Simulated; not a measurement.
Reactions of C3H8AlCl (`C[CH](C)[AlH][Cl]`).

Program: an electronic-structure code. Geometries: PBE0-D4/def2-TZVP. ΔE: electronic, gas phase. CBS: MP2 limit from def2 TZ/QZ plus the TZ coupled-cluster correction, frozen cores. This one scheme is used for every species. For Ga, Sc, Ti outer-core shells are correlated without core-valence functions, which leaves a few kJ/mol of doubt a bond. Scalar relativity is left out up to krypton. One conformer a species, not always the lowest.

Task: Order these by ΔE at CCSD(T)/CBS, lowest first. (Estimate.)
A. `C[CH](C)[AlH][Cl]` + `[NH2][Sc]([Cl])[Cl]` → `C[CH](C)[AlH][NH2]` + `[Cl][Sc]([Cl])[Cl]`
B. `C[CH](C)[AlH][Cl]` + `CNN` → `C[NH][AlH][Cl]` + `CC(C)N`
C. `C[CH](C)[AlH][Cl]` + `CC(C)[O][GaH][F]` → `C[CH](C)[Al]([Cl])[CH](C)C` + `[OH][GaH][F]`
D. `C[CH](C)[AlH][Cl]` + `[OH][Ti]([OH])([OH])[Cl]` → `C[CH](C)[AlH][OH]` + `[OH][Ti]([OH])([Cl])[Cl]`
E. `C[CH](C)[AlH][Cl]` + `C=C(S)[SiH2][SiH3]` → `C[CH](C)[AlH][SH]` + `C=C(Cl)[SiH2][SiH3]`
F. `C[CH](C)[AlH][Cl]` + NH₃ → `[NH2][AlH][Cl]` + `CCC`
G. `C[CH](C)[AlH][Cl]` + `CCO` → `CC(C)CCO` + `[AlH2][Cl]`

Result: B (-52.3 kcal/mol), F (-28.1 kcal/mol), C (-11.2 kcal/mol), A (-5.3 kcal/mol), D (+0.2 kcal/mol), G (+4.1 kcal/mol), E (+15.2 kcal/mol).

Largest T1 diagnostic: 0.024, for `[OH][Ti]([OH])([Cl])[Cl]`.

Wall times of runs on species here: PBE0-D4/def2-TZVP vibrational analysis (17 runs), 2.9 s to 4.6 min each. They ran on 2 to 4 threads of various AMD EPYC and Arm Neoverse processors (where recorded), plus one NVIDIA H100 GPU for one of the runs. Some shared hosts and GPUs; development build.
